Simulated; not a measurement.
Gas-phase electronic energies from the program, PBE0-D4/def2-TZVP geometries. CBS: MP2 limit from def2 TZ/QZ plus the TZ coupled-cluster correction, frozen cores. This one scheme is used for every species. Functionals use def2-TZVPP. One conformer a species, not always the lowest.

Consider the formal hydrolysis of the Si–Cl bond: `C[Si](C)(N)Cl` + H₂O → `C[Si](C)(N)O` + HCl.

Problem. Is it downhill or uphill in electronic energy at CCSD(T)/CBS, and by how much? (Best estimate.)

Solution. The program gave: Uphill: ΔE = +0.13 eV.

Problem. What do these levels give: B2PLYP, PBE, MP2/def2-TZVPP, SCS-MP2/def2-QZVPP, HF/CBS(def2), MP2/CBS(def2)? (An estimate is asked.)

Solution. The program gave: B2PLYP 0.08, PBE 0.15, MP2/def2-TZVPP 0.13, SCS-MP2/def2-QZVPP 0.12, HF/CBS(def2) 0.03, MP2/CBS(def2) 0.19 eV.

Largest T1 diagnostic among the species: 0.010.

The D4 term adds +0.04 eV with B3LYP and +0.02 eV with PBE0; it sums over pairs of atoms, weighted by their polarisabilities, and B3LYP, whose exchange is more repulsive, gets the larger term. In def2-TZVPP, CCSD(T) changes the Hartree–Fock value by +0.03 eV (the triples alone add +0.02 eV) and MP2 changes it by +0.09 eV.

B3LYP here is the variant with VWN-RPA as its local correlation; programs differ in this.

Wall-clock times of runs on species here: MP2/def2-QZVPP single point (2 runs), 3.5 to 38 s each. They ran on 2 to 4 threads of AMD EPYC 7R13 or Arm Neoverse V1, plus one NVIDIA H100 GPU for one of the runs. Shared hosts and GPUs; development build.
